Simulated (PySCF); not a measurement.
Two species compared at the same levels of theory.

First species: C2H12N2OSi3.
SMILES: `CC(=O)[Si@H](N)N([SiH3])[SiH3]`

Second species: C₈H₁₁P.
SMILES: `C=CP1C(C)=CC=C1C`

Levels: PBE0/pcSseg-1 for dipole moment, HOMO energy, LUMO energy and HOMO–LUMO gap; GFN2-xTB for rotational constant A and rotational constant C. Geometries: GFN2-xTB. All species are isolated and taken at one optimised geometry, non-relativistic unless stated. Electronic properties by PySCF.

The conformers computed, where there is a choice (atom-mapped SMILES and torsion angles):
- `[CH3:1][C:2](=[O:3])[Si@H:4]([NH2:5])[N:6]([SiH3:7])[SiH3:8]`: C1–C2–Si4–N5 -51°, C2–Si4–N6–Si7 167°, H–N5–Si4–C2 173°, H–N5–Si4–C2 -54°
- `[CH2:1]=[CH:2][p:3]1[c:4]([CH3:5])[cH:6][cH:7][c:8]1[CH3:9]`: C1–C2–P3–C4 135°

(1) Which has the higher HOMO energy?

(2) Which of the two has the higher rotational constant A, and by how much?

(3) Which has the higher LUMO energy?

(4) Which has the higher dipole moment?

(5) Which of the two has the higher HOMO–LUMO gap, and by how much?

(6) Which of the two has the higher rotational constant C, and by how much?

Results:

(1) The second: -6.15 eV against -6.97 eV, a difference of 0.82 eV.

(2) The first: 1.681 GHz against 1.595 GHz, a difference of 0.086 GHz.

(3) The second: -0.91 eV against -1.36 eV, a difference of 0.45 eV.

(4) The first: 3.01 D against 0.97 D, a difference of 2.04 D.

(5) The first: 5.61 eV against 5.24 eV, a difference of 0.37 eV.

(6) The second: 0.885 GHz against 0.641 GHz, a difference of 0.244 GHz.

On the first: The dipole matches unit charges of opposite sign 0.63 Å apart (1 e·Å = 4.8032 D).

On the second: The dipole matches unit charges of opposite sign 0.20 Å apart (1 e·Å = 4.8032 D). A dipole of 0.97 D is allowed in Cs, and pure rotational transitions are dipole-allowed.

Of two timed runs behind this (PBE0/pcSseg-1 NMR shielding; inputs of 20 atoms), the shorter needed 64 s of wall time and the longer 1.8 min, on one thread of Arm Neoverse V1 (where recorded). Some hosts were shared, so the times are rough.
